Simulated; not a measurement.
C₂H₈InN⁺, that is InMe2(NH2) with one electron fewer. Total charge 1; doublet. Geometry r2SCAN-D4/def2-SVP, that of the neutral singlet; atoms count from 1.

```xyz
12

In   -0.0019    0.0211    0.0563
C    -0.2933   -2.1170   -0.1156
H    -0.6862   -2.5238    0.8276
H     0.6653   -2.6101   -0.3397
H    -0.9959   -2.3534   -0.9287
C     0.4178    1.5490   -1.4187
H     0.7479    2.4744   -0.9243
H    -0.4932    1.7667   -1.9979
H     1.1975    1.2191   -2.1212
N    -0.1516    0.7237    1.9594
H    -0.3709    0.1550    2.7716
H    -0.0354    1.6952    2.2312
```

In the def2 sets In takes a core potential; there is no spin–orbit coupling.

(1) Estimate the Mulliken populations from the PBE0/def2-TZVP orbitals of the program.

(2) Where does the spin sit?

(3) And the Mayer bond orders between heavy atoms (over 0.3)?

Answers

(1) 
| atom | charge (e) | spin (α − β) |
| --- | --- | --- |
| In1 | 0.78 | 0.01 |
| C2 | -0.59 | 0.00 |
| H3 | 0.16 | 0.00 |
| H4 | 0.18 | 0.00 |
| H5 | 0.19 | 0.00 |
| C6 | -0.59 | 0.00 |
| H7 | 0.16 | 0.00 |
| H8 | 0.18 | 0.00 |
| H9 | 0.19 | 0.00 |
| N10 | -0.31 | 1.04 |
| H11 | 0.32 | -0.03 |
| H12 | 0.32 | -0.03 |
Mulliken values depend strongly on the basis.

(2) Summed by element: In 0.01, C 0.01, H -0.06, N 1.04, of 1 unpaired in all. Largest on single atoms: N10 1.04, H11 -0.03, H12 -0.03.

(3) In1–C2 0.99 (2.16 Å); In1–C6 0.99 (2.16 Å); In1–N10 0.54 (2.03 Å).
